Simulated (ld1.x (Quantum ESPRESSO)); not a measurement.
## Plane-wave convergence, TM semilocal potential for tungsten (W)

```json
{
  "Element": "W (Z = 74)",
  "Generator": "ld1.x (Quantum ESPRESSO) 7.5",
  "Type": "norm-conserving Troullier–Martins (semilocal form)",
  "Functional": "PBE",
  "Relativity": "scalar-relativistic",
  "Frozen core": "[Kr] 4d10 4f14",
  "Valence charge": "14",
  "Reference configuration": "5s2 5p6 5d4 6s2 6p0",
  "Partial waves": "5s (bound): rc 1.75 bohr; 5d (bound): rc 2.60 bohr; 5p (bound): rc 1.50 bohr",
  "Local potential": "the p channel",
  "Core correction": "a·sin(br)/r model core inside 1.35 bohr"
}
```

Occupied shells without a wave of their own: 6s. They enter only through the test configuration that unscreens the potential, and ld1.x also counts them in the model core charge.

The pseudo-atom Hamiltonian at the reference potential is diagonalised in spherical Bessel functions j_l(qr) that vanish at 20 bohr, with q² up to the cutoff. All-electron valence levels (Ry): 5s -5.8117, 6s -0.4199, 5d -0.3293, 5p -3.1753, 6p -0.1001.

Q: How do the lowest levels (Ry) of each channel move with the cutoff, and are there ghosts?

A:

```json
{"cutoff (Ry)": "8", "s #1": "-5.7315", "s #2": "-0.4915", "s #3": "-0.0044", "d #1": "-0.0876", "d #2": "0.0673", "p #1": "-2.5860", "p #2": "-0.0644", "Σ f·Δε (mRy)": "5097.0"}
{"cutoff (Ry)": "12", "s #1": "-5.7557", "s #2": "-0.5717", "s #3": "-0.0124", "d #1": "-0.2248", "d #2": "0.0622", "p #1": "-3.0177", "p #2": "-0.0903", "Σ f·Δε (mRy)": "1749.0"}
{"cutoff (Ry)": "18", "s #1": "-5.7853", "s #2": "-0.5943", "s #3": "-0.0152", "d #1": "-0.3211", "d #2": "0.0603", "p #1": "-3.1372", "p #2": "-0.1021", "Σ f·Δε (mRy)": "542.6"}
{"cutoff (Ry)": "25", "s #1": "-5.8187", "s #2": "-0.5948", "s #3": "-0.0153", "d #1": "-0.3395", "d #2": "0.0600", "p #1": "-3.1423", "p #2": "-0.1028", "Σ f·Δε (mRy)": "370.5"}
{"cutoff (Ry)": "35", "s #1": "-5.8311", "s #2": "-0.5992", "s #3": "-0.0157", "d #1": "-0.3418", "d #2": "0.0600", "p #1": "-3.1726", "p #2": "-0.1038", "Σ f·Δε (mRy)": "146.2"}
{"cutoff (Ry)": "40", "s #1": "-5.8312", "s #2": "-0.6007", "s #3": "-0.0158", "d #1": "-0.3418", "d #2": "0.0600", "p #1": "-3.1817", "p #2": "-0.1043", "Σ f·Δε (mRy)": "88.4"}
{"cutoff (Ry)": "50", "s #1": "-5.8330", "s #2": "-0.6012", "s #3": "-0.0159", "d #1": "-0.3418", "d #2": "0.0600", "p #1": "-3.1921", "p #2": "-0.1050", "Σ f·Δε (mRy)": "20.9"}
{"cutoff (Ry)": "60", "s #1": "-5.8342", "s #2": "-0.6013", "s #3": "-0.0159", "d #1": "-0.3418", "d #2": "0.0600", "p #1": "-3.1931", "p #2": "-0.1051", "Σ f·Δε (mRy)": "12.8"}
{"cutoff (Ry)": "80", "s #1": "-5.8344", "s #2": "-0.6016", "s #3": "-0.0159", "d #1": "-0.3418", "d #2": "0.0600", "p #1": "-3.1940", "p #2": "-0.1051", "Σ f·Δε (mRy)": "6.2"}
{"cutoff (Ry)": "100", "s #1": "-5.8345", "s #2": "-0.6017", "s #3": "-0.0159", "d #1": "-0.3418", "d #2": "0.0600", "p #1": "-3.1949", "p #2": "-0.1052", "Σ f·Δε (mRy)": "0.7"}
{"cutoff (Ry)": "120", "s #1": "-5.8345", "s #2": "-0.6017", "s #3": "-0.0159", "d #1": "-0.3418", "d #2": "0.0600", "p #1": "-3.1949", "p #2": "-0.1052", "Σ f·Δε (mRy)": "0.4"}
{"cutoff (Ry)": "400", "s #1": "-5.8345", "s #2": "-0.6017", "s #3": "-0.0159", "d #1": "-0.3418", "d #2": "0.0600", "p #1": "-3.1950", "p #2": "-0.1052", "Σ f·Δε (mRy)": "0.0"}
```

Result: no extra level below or beside the all-electron valence levels (s, d, p tested); the semilocal form is local in each channel, so this says nothing of the separable form that plane-wave codes build from it; 10 mRy is reached at 80 Ry and 1 mRy at 100 Ry.

The potential misses its own reference levels by up to 2.5 eV, so it is not fit for use. ld1.x takes every shell without a wave as core, so the model core holds the 6s electrons as well and exchange and correlation see them twice. This cancels in the reference configuration, but the file is broken for other ones, and its errors say nothing about a proper core correction. No test is counted, since the test run did not reproduce the reference configuration.

Cost: the calculation behind this took 2 s of wall time on one thread (processor not recorded).
